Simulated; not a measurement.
Species: the dysprosium ion Dy3+. Configuration: [Xe] 4f9. All-electron calculation, Dirac Kohn-Sham, PBE, spin-unpolarised, spherical densities, finite nucleus; open shells are shared between the two j in proportion to 2j + 1; Fermi nuclear charge, rms radius 5.2218 fm. Program: a radial shooting solver on a logarithmic mesh with Libxc functionals.

Normalised radial functions P(r) = r R(r) (large component), r in bohr:

r,5p1/2,5p3/2,4f7/2
0.003064,0.0135,0.0056,0.0000
0.004644,0.0234,0.0120,0.0000
0.00704,0.0411,0.0248,0.0000
0.01067,0.0714,0.0492,0.0000
0.01618,0.1190,0.0913,0.0002
0.02472,0.1823,0.1536,0.0010
0.03747,0.2309,0.2134,0.0042
0.0568,0.1961,0.2080,0.0168
0.08611,0.0013,0.0496,0.0589
0.1305,-0.2754,-0.2271,0.1764
0.1979,-0.2709,-0.2925,0.4282
0.2999,0.2147,0.1316,0.7980
0.4583,0.4851,0.4825,1.0904
0.6948,-0.1559,-0.0338,1.0483
1.053,-0.8990,-0.8093,0.7354
1.597,-0.8352,-0.8651,0.3844
2.42,-0.3276,-0.3853,0.1394
3.669,-0.0493,-0.0678,0.0293

5p1/2: eigenvalue -57.247 eV, 3 radial nodes at r = 0.0863, 0.257, 0.647 bohr, <r> = 1.42 bohr, 90 % of the charge inside 2.07 bohr. 5p3/2: eigenvalue -52.086 eV, 3 radial nodes at r = 0.0932, 0.272, 0.683 bohr, <r> = 1.51 bohr, 90 % of the charge inside 2.20 bohr. 4f7/2: eigenvalue -34.225 eV, 0 radial nodes, <r> = 0.811 bohr, 90 % of the charge inside 1.39 bohr.

Timing: the run behind this took 0.21 s of wall time on one thread (processor not recorded).
